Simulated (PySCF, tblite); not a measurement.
Isomers of C4H17N3Si3. Computed with GFN2-xTB (tblite): harmonic, unscaled wavenumbers at the GFN2-xTB geometry, gas phase. Errors from tens to a few hundred cm⁻¹ against measured bands are possible. Modes of hydrogen on silicon can be 10 to 20 % off. One conformer each.

Electronic energies: PBE0-D3(BJ)/def2-SVP at its own geometries (PySCF, gas phase).

```json
{"SMILES": "N[SiH2]N([SiH3])[SiH2]N1CCCC1", "electronic energy, lowest = 0 (kcal/mol)": "52.6"}
{"SMILES": "CC(C)(C)[SiH]1N[SiH2]N[SiH2]N1", "electronic energy, lowest = 0 (kcal/mol)": "11.0"}
{"SMILES": "CC(C)[Si@@H]1N[SiH2]N[Si@H](C)N1", "electronic energy, lowest = 0 (kcal/mol)": "0.2"}
{"SMILES": "CC(C)[Si@@H]1N[SiH2]N[Si@@H](C)N1", "electronic energy, lowest = 0 (kcal/mol)": "0.0"}
```

Question: How do GFN2-xTB zero-point energies change the relative energies?

Answer: 
```json
{"SMILES": "CC(C)[Si@@H]1N[SiH2]N[Si@@H](C)N1", "ZPE (kcal/mol)": "132.4", "of it from modes above 1550 cm⁻¹": "70.5", "electronic (kcal/mol)": "0.0", "with ZPE, lowest = 0 (kcal/mol)": "0.0", "lowest mode (cm⁻¹)": "24", "rings": "1"}
{"SMILES": "CC(C)[Si@@H]1N[SiH2]N[Si@H](C)N1", "ZPE (kcal/mol)": "132.1", "of it from modes above 1550 cm⁻¹": "70.5", "electronic (kcal/mol)": "0.2", "with ZPE, lowest = 0 (kcal/mol)": "0.0", "lowest mode (cm⁻¹)": "27", "rings": "1"}
{"SMILES": "CC(C)(C)[SiH]1N[SiH2]N[SiH2]N1", "ZPE (kcal/mol)": "131.4", "of it from modes above 1550 cm⁻¹": "69.3", "electronic (kcal/mol)": "11.0", "with ZPE, lowest = 0 (kcal/mol)": "10.1", "lowest mode (cm⁻¹)": "30", "rings": "1"}
{"SMILES": "N[SiH2]N([SiH3])[SiH2]N1CCCC1", "ZPE (kcal/mol)": "129.6", "of it from modes above 1550 cm⁻¹": "66.2", "electronic (kcal/mol)": "52.6", "with ZPE, lowest = 0 (kcal/mol)": "49.9", "lowest mode (cm⁻¹)": "27", "rings": "1"}
```

The zero-point energies span 2.8 kcal/mol, from `N[SiH2]N([SiH3])[SiH2]N1CCCC1` to `CC(C)[Si@@H]1N[SiH2]N[Si@@H](C)N1`. The order is unchanged, ties at the printed digit aside.

Question: And how do the electronic energies of GFN2-xTB itself compare?

Answer: `CC(C)[Si@@H]1N[SiH2]N[Si@@H](C)N1` 7.5; `CC(C)[Si@@H]1N[SiH2]N[Si@H](C)N1` 7.9; `CC(C)(C)[SiH]1N[SiH2]N[SiH2]N1` 0.0; `N[SiH2]N([SiH3])[SiH2]N1CCCC1` 15.3 kcal/mol, lowest = 0. Against the energies above, taken from the same isomer `CC(C)[Si@@H]1N[SiH2]N[Si@@H](C)N1`, the largest difference is 44.8 kcal/mol. The two levels were optimised apart and needn't hold the same conformer.

Question: What do entropy and thermal enthalpy add at 298.15 K and 1 bar (rigid rotor, harmonic oscillator, one conformer each)?

Answer: 
```json
{"SMILES": "CC(C)[Si@@H]1N[SiH2]N[Si@H](C)N1", "point group": "C1", "symmetry number": "1", "S (cal/(mol K))": "131.4", "H − H(0) (kcal/mol)": "11.08", "ZPE + H − H(0) − TS (kcal/mol)": "104.0"}
{"SMILES": "CC(C)(C)[SiH]1N[SiH2]N[SiH2]N1", "point group": "Cs", "symmetry number": "1", "S (cal/(mol K))": "125.1", "H − H(0) (kcal/mol)": "10.57", "ZPE + H − H(0) − TS (kcal/mol)": "104.7"}
{"SMILES": "N[SiH2]N([SiH3])[SiH2]N1CCCC1", "point group": "C1", "symmetry number": "1", "S (cal/(mol K))": "127.7", "H − H(0) (kcal/mol)": "10.17", "ZPE + H − H(0) − TS (kcal/mol)": "101.7"}
```

Not tabulated: `CC(C)[Si@@H]1N[SiH2]N[Si@@H](C)N1` (lowest mode only 24 cm⁻¹).

Wall time of the runs with 27 atoms in the input: PBE0-D3(BJ)/def2-SVP geometry optimisation in PySCF (4 runs), 15 to 58 min each. They ran on one thread of Arm Neoverse V1 or Intel Xeon at 2.5 GHz. The times give a sense of scale. The hosts were shared, so the times are rough.
